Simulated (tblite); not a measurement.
Species: C6H9NO.
SMILES with atom numbers: `[CH3:1][NH:2][c:3]1[cH:4][cH:5][o:6][c:7]1[CH3:8]` (hydrogens: H9, H10, H11 on C1; H12 on N2; H13 on C4; H14 on C5; H15, H16, H17 on C8)

A start from a force field or distance geometry was refined with GFN2-xTB geometry optimisation, gas phase (tblite 0.8.0). Values at the start:

```json
{"coordinate": "C1–N2", "start": "1.457 Å"}
{"coordinate": "C1–H9", "start": "1.109 Å"}
{"coordinate": "C1–H10", "start": "1.088 Å"}
{"coordinate": "N2–C3", "start": "1.402 Å"}
{"coordinate": "N2–H12", "start": "1.057 Å"}
{"coordinate": "C3–C4", "start": "1.397 Å"}
{"coordinate": "C3–C7", "start": "1.404 Å"}
{"coordinate": "C4–C5", "start": "1.399 Å"}
{"coordinate": "C4–H13", "start": "1.076 Å"}
{"coordinate": "C5–O6", "start": "1.315 Å"}
{"coordinate": "C5–H14", "start": "1.091 Å"}
{"coordinate": "O6–C7", "start": "1.304 Å"}
{"coordinate": "C7–C8", "start": "1.482 Å"}
{"coordinate": "C8–H15", "start": "1.112 Å"}
{"coordinate": "C1–N2–C3", "start": "122.0°"}
{"coordinate": "N2–C3–C7", "start": "124.2°"}
{"coordinate": "C3–C4–C5", "start": "103.6°"}
{"coordinate": "C3–C7–O6", "start": "106.9°"}
{"coordinate": "C3–C7–C8", "start": "122.9°"}
{"coordinate": "C4–C3–C7", "start": "108.3°"}
{"coordinate": "C5–O6–C7", "start": "111.5°"}
{"coordinate": "O6–C7–C8", "start": "130.3°"}
{"coordinate": "C1–N2–C3–C4", "start": "2°"}
```

How do these coordinates change at the GFN2-xTB level?

| coordinate | GFN2-xTB (Å or °) | change |
| --- | --- | --- |
| O6–C7 | 1.360 | +0.056 |
| N2–H12 | 1.012 | -0.045 |
| C4–C5 | 1.359 | -0.040 |
| C3–C7 | 1.373 | -0.031 |
| C3–C4 | 1.424 | +0.027 |
| C5–O6 | 1.341 | +0.026 |
| C8–H15 | 1.090 | -0.022 |
| C5–H14 | 1.072 | -0.019 |
| N2–C3 | 1.390 | -0.012 |
| C1–N2 | 1.446 | -0.011 |
| C1–H9 | 1.099 | -0.010 |
| C7–C8 | 1.489 | +0.007 |
| C4–H13 | 1.070 | -0.006 |
| C1–H10 | 1.089 | +0.001 |
| O6–C7–C8 | 118.8 | -11.5 |
| C3–C7–C8 | 131.4 | +8.5 |
| C5–O6–C7 | 107.3 | -4.2 |
| C1–N2–C3 | 118.0 | -4.0 |
| C3–C7–O6 | 109.8 | +2.9 |
| C3–C4–C5 | 106.0 | +2.4 |
| C4–C3–C7 | 105.9 | -2.4 |
| N2–C3–C7 | 126.3 | +2.1 |
| C1–N2–C3–C4 | 28 | +26 |

The energy falls by 0.602 eV over 108 L-BFGS steps, the largest force on an atom goes from 3.18 to 0.008 eV/Å, and the atoms move by 0.346 Å rms after alignment. The bond that changes most is O6–C7 (furan-type oxygen to substituted aromatic carbon), which lengthens by 0.056 Å. Bonds longer at the end by more than 0.005 Å: 4 of 17; shorter: 12. Among the dihedrals that turn most is H11–C1–N2–C3, from 2° to -62°. Rotational constants go from 3306, 1848, 1204 to 3348, 1817, 1204 MHz.

Its GFN2-xTB frequencies are all real (lowest 59 cm⁻¹). One conformer, not necessarily the lowest.

These are computed values.

Wall-clock times with 17 atoms in the input: GFN2-xTB harmonic vibrations run, 0.42 s; GFN2-xTB geometry optimisation, 0.52 s. They ran on one thread of Arm Neoverse V2. Each time covers all that its run computed. The hosts were shared with other jobs.
